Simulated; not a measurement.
Coupled-cluster diagnostics for the cluster Ge₅C (the lowest singlet isomer of a short search).

Geometry of the singlet (PBE-D4/def2-SVP):

```xyz
6

Ge    0.7825   -0.9666    1.4926
Ge    1.5237    1.2109    0.0092
Ge   -1.1831   -1.5090   -0.3336
Ge   -0.9898    0.8657    0.9437
Ge   -0.6294    0.8331   -1.6385
C     0.4961   -0.4341   -0.4734
```

Correlated methods freeze 46 core orbitals; core or outer-core shells of Ge are correlated, in sets that lack core-valence functions. The structure comes from a short search, and lower isomers may exist.

Problem. Estimate the CCSD(T) correlation energy, the shares of MP2 and (T), T1 and the reference's ⟨S²⟩ for: charge 0, singlet, own geometry in def2-SVP; and the rough time on 4 threads of Intel Xeon 6975P-C on a shared host.

Solution. 
```json
{"state": "charge 0, singlet, own geometry", "basis": "def2-SVP", "correlation (eV)": "-34.547", "MP2 share (%)": "100.5", "(T) share (%)": "5.5", "T1": "0.013", "⟨S²⟩ (pure)": "0.00 (0.00)", "wall time": "23 s"}
```
Customary marks for T1 are 0.02 (closed shells), 0.045 (open shells) and about 0.05 (3d metals). T1 stays under 0.02 throughout.
